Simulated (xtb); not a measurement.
xtb input:

```bash
xtb mol.xyz --gfn 2 --sp --chrg 0 --uhf 0
```
mol.xyz:
```
2

Tl    -0.00000000    -0.00000000    -0.43926089
Cl     0.00000000     0.00000000     2.09294892
```

**Question.** What final total energy does it print?

**Answer.** -6.19969 Eh (GFN2-xTB).
